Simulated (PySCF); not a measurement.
Compounds:

A. SMILES CC#C[SiH2]/C(F)=C\[SiH2]O[SiH3]
B. SMILES C[SiH2]O[C@]12C[C@H]1C2
C. `F[SiH2]OCC(F)F`

Spectrum 1. ¹H NMR (300 MHz, computed): δ 6.00 (m, 1H), 5.38 (d, 2H), 5.14 (s, 3H), 4.77 (m, 2H), 2.21 (s, 3H). ¹³C{¹H} NMR (computed): δ 186.2 (C), 121.7 (CH), 117.1 (C), 79.4 (C), 6.3 (CH3).

Spectrum 2. ¹H NMR (300 MHz, computed): δ 6.32 (m, 1H), 4.84 (m, 2H), 4.32 (m, 2H). ¹³C{¹H} NMR (computed): δ 124.0 (CH), 70.3 (CH2).

Spectrum 3. ¹H NMR (300 MHz, computed): δ 5.09 (q, 2H), 2.09 (m, 1H), 1.86 (m, 2H), 0.61 (m, 2H), 0.26 (t, 3H). ¹³C{¹H} NMR (computed): δ 54.6 (C), 34.0 (CH2), 7.0 (CH), -2.2 (CH3).

Single conformer, fast rotation and ring inversion assumed for equivalent nuclei, gas phase, no relativistic terms. Shielding tensors at PBE0/pcSseg-1 (GIAO); geometry from GFN2-xTB; PySCF 2.14.

Shifts are taken against calculated references (same method and geometry level): ¹H, ¹³C vs TMS. Splittings of carbon signals by F and P are missing where no couplings were computed. Where no couplings were computed, multiplicities follow the n + 1 count of equivalent neighbours, and m marks all less simple cases (inequivalent or close neighbours, rings, F or P nearby). Shifts are as computed. Against solution values, carbons near 30 ppm lie about +3 ppm off and those near 130 ppm about +5 ppm. Of 1309 compounds with measured shifts, 239 miss one by over three times the rms of a fit or turn the order of signals round; such compounds aren't used in these exercises.

Problem. Match each spectrum to its structure.

Solution. 1–A, 2–C, 3–B.

- Spectrum 1 (A): 5 ¹³C signals; δC 121.7 is an alkene CH; δC 79.4 is an alkyne carbon.
- Spectrum 2 (C): 2 ¹³C signals; δC 124.0 is an sp3 CH bonded to 2 F; δC 70.3 is an sp3 CH2 bonded to O.
- Spectrum 3 (B): 4 ¹³C signals; δC 54.6 is a three-membered-ring carbon; δC 34.0 is a three-membered-ring carbon.

Run times: 3 timed runs behind this (PBE0/pcSseg-1 NMR shielding; inputs of 12 to 21 atoms) needed 31 to 58 s of wall time each, on one thread of Arm Neoverse N1 or Arm Neoverse V2. The hosts were shared, so the times are rough.
